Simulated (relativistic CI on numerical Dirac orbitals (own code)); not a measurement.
Method of calculation: Dirac-Coulomb-Breit CI, orbitals from a KLI potential per configuration, QED by a radiative potential, unscaled Slater integrals (own radial code, finite nucleus).

The strongest absorption lines from the ground level of an ion, among the configurations computed and to levels below about 15400 eV (vacuum wavelength in nm, gf): 0.10799 (0.045), 0.11199 (0.072), 0.14403 (0.1), 0.15600 (0.00014), 0.15931 (0.27), 0.23162 (0.00012), 0.53236 (1), 4.5016 (0.042).

(1) Which ion is it?
A. Cn¹⁰⁰⁺
B. Rf⁹²⁺
C. Cm⁸⁴⁺
D. Rf⁹⁴⁺

Answers

(1) B. Rf⁹²⁺ has 12 electrons and the ground level 3s2 1S_0; the strongest line goes to 3s 3p 1P°_1. The pattern of lines fixes the number of electrons, and along that sequence the line energies rise steadily with the charge (about as its square where n changes within one kind of shell, about linearly where n is kept but much faster in heavy ions where fine structure, which grows about as Z⁴, sets the gap, and irregularly where shells cross), which fixes Z. Configurations outside the model, such as inner-shell arrays, can give stronger lines. At this charge energies of transitions that change n are usually good to better than 1 %, and those within a shell (Δn = 0) to a few per cent.

LS names give the leading component of a level, which can be under half, so a name can repeat, a term be missing and a line seem to break the LS rules.

Cost: the run behind this took 0.95 s of wall time on one thread (processor not recorded).
